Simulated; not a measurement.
BeC4: single points at one geometry.

```yaml
crystal:
  periodic: [false, false, false]
  atoms:
    - {symbol: Be, position_ang: [0.158321, -0.910989, -0.012615]}
    - {symbol: C, position_ang: [-1.543916, -0.477115, -0.009678]}
    - {symbol: C, position_ang: [0.581235, 0.779098, 0.012133]}
    - {symbol: C, position_ang: [1.614412, 0.071594, 0.004066]}
    - {symbol: C, position_ang: [-0.810042, 0.537412, 0.006093]}
basis:
  gaussian: {orbitals: def2-TZVP, initial_orbitals: start.molden}
hamiltonian: {xc: {name: B2PLYP}}
scf: {omitted_lower_state_checks: [starts]}
```

The file start.molden holds the orbitals of an earlier run on this structure, at another level or in another basis.

```sh
$ dft run in.yaml --threads 4 --pin off --events-out ev --progress --plain --max-ram 3916MiB
```

It prints (some lines left out):

```
Functional definition: B2PLYP
940 factors; integrals over basis functions are off by at most 7.3e-4 eV
mean field evaluation 1: about -4533.6233 eV, gradient 6.5e0 eV
mean field evaluation 2: about -4533.7107 eV, gradient 1.3e-1 eV
mean field evaluation 4: about -4533.7208 eV, gradient 3.9e-4 eV
mean field -4533.72080652 eV, -166.6111665733 hartree, gradient 3.5e-6 eV, S^2 0.000000; 0 other end points of the search recorded, 0 dependent functions left out
4 core orbitals not correlated: weight in the atoms' cores, before any rotation towards them, 1.000 or more for the frozen orbitals, at most 0.000 for the correlated occupied ones
reference -4533.72095031 eV, -166.6111718573 hartree; 10, 10 occupied and 129, 129 virtual orbitals, 940 factors
second order -22.60913485 eV of doubles, -0.00000000 eV of singles
Total energy: -4539.82541672 eV, -166.8355068601 hartree
Checks for a lower state left out: starts
```

It took 1.5 s on 4 threads of Arm Neoverse V1 on a shared host.

First input, but with `hamiltonian: {xc: r2scan, dispersion: d4}`, `output: {orbitals: {seedname: orbitals}}` (abridged; 1.7 s):

```
Functional definition: r2SCAN
mean field -4540.87039938 eV, -166.8739092648 hartree, gradient 1.1e-5 eV, S^2 0.000000
Total energy: -4540.89610905 eV, -166.8748540778 hartree
Checks for a lower state left out: starts
```

First input, but with `gaussian: {orbitals: def2-TZVPD, initial_orbitals: start.molden}`, `hamiltonian: {xc: pbe, dispersion: d4}`, `output: {orbitals: {seedname: orbitals}}` (abridged; 1.1 s):

```
Functional definition: PBE
mean field -4537.61218760 eV, -166.7541721904 hartree, gradient 1.7e-5 eV, S^2 0.000000
Total energy: -4537.72993345 eV, -166.7584992705 hartree
Checks for a lower state left out: starts
```

First input, but with `hamiltonian: {xc: pbe, dispersion: d4}`, `output: {orbitals: {seedname: orbitals}}` (abridged; 0.8 s):

```
Functional definition: PBE
mean field -4537.57166563 eV, -166.7526830354 hartree, gradient 1.0e-5 eV, S^2 0.000000
Total energy: -4537.68940175 eV, -166.7570097580 hartree
Checks for a lower state left out: starts
```

Geometry: PBE0-D4/def2-TZVP.

Correlated methods freeze 4 core orbitals. The structure comes from a short search, and lower isomers may exist.
